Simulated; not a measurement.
`[SiH3]BCS[SiH3]` + `C=N` → `C=NB[SiH3]` + `CS[SiH3]`  (ligand exchange at a B–C bond)

Calculated with an electronic-structure code (gas phase, PBE0-D4/def2-TZVP geometries, no zero-point term in ΔE). CCSD(T)/CBS adds triple-zeta CCSD(T) − MP2 to the extrapolated MP2 energy (def2 sets, frozen cores). This one scheme is used for every species. DFT in def2-TZVPP. One conformer a species, not always the lowest.

`[SiH3]BCS[SiH3]`:

Cartesian coordinates in Å:
```
Si -0.992 -2.295 -1.128
B -0.270 -0.468 -1.601
C 0.261 0.556 -0.559
S 0.510 -0.085 1.126
Si 0.867 1.745 2.146
H -1.366 -3.092 -2.327
H 0.000 -3.071 -0.335
H -2.213 -2.114 -0.290
H -0.293 -0.073 -2.734
H 1.165 1.057 -0.923
H -0.518 1.337 -0.551
H -0.297 2.662 2.003
H 2.065 2.437 1.599
H 1.081 1.406 3.574
```

`C=N`:

```xyz
5

C     0.340   -0.175   -0.075
N    -0.859    0.103   -0.345
H     0.884    0.183    0.808
H     0.898   -0.820   -0.757
H    -1.263    0.710    0.369
```

`C=NB[SiH3]`:

```xyz
10

C    -1.806    1.276   -0.117
N    -0.998    0.437    0.321
B    -0.103   -0.462    0.763
Si    1.560   -0.807   -0.324
H    -2.620    0.984   -0.784
H    -1.728    2.332    0.152
H    -0.326   -1.031    1.795
H     1.636   -2.242   -0.723
H     2.781   -0.506    0.478
H     1.604    0.021   -1.562
```

`CS[SiH3]`:

Z-matrix (Å, degrees):
```
C
S 1 1.816
H 1 1.090 2 106.8
H 1 1.090 2 111.1 3 118.6
H 1 1.090 2 111.1 3 -118.6
Si 2 2.124 1 99.1 3 -180.0
H 6 1.483 2 106.4 1 179.9
H 6 1.488 2 111.1 1 60.0
H 6 1.488 2 111.1 1 -60.2
```

```tsv
level	ΔE (kJ/mol)
PBE0-D4	-136.9
ωB97M-V	-128.6
```

What does CCSD(T)/CBS give? (An estimate is asked.)

Computed: -124.9 kJ/mol. The listed levels differ from it by -12.0, -3.7 kJ/mol.

Largest T1 diagnostic among the species: 0.017.

In def2-TZVPP, CCSD(T) changes the Hartree–Fock value by −7.8 kJ/mol (the triples alone add −2.7 kJ/mol) and MP2 changes it by −10.3 kJ/mol. From PBE to PBE0 (25 % exact exchange), in def2-TZVPP and without D4, ΔE moves by +10.2 kJ/mol.

CCSD(T)/CBS has its own doubt, a few kJ/mol and more with outer-core shells, so smaller differences from it don't rank the levels.

Wall-clock times of runs on species here (5 to 14 atoms): PBE0-D4/def2-TZVPP single point (4 runs), 0.8 to 6 s each; B97M-V/def2-TZVPP single point (3 runs), 3.2 to 13 s each; wB97M-V/def2-TZVPP single point (4 runs), 3.5 to 20 s each; PBE0-D4/def2-TZVP vibrational analysis (3 runs), 11 s to 3.7 min each; PBE0-D4/def2-TZVP relaxation (4 runs), 6.5 s to 2.1 min each; CCSD(T)/def2-TZVPP single point (4 runs), 2.5 s to 17 min each. They ran on 2 to 4 threads of various Arm Neoverse and Intel Xeon processors (where recorded). Some hosts were shared, so the times are rough. The program was a development build.
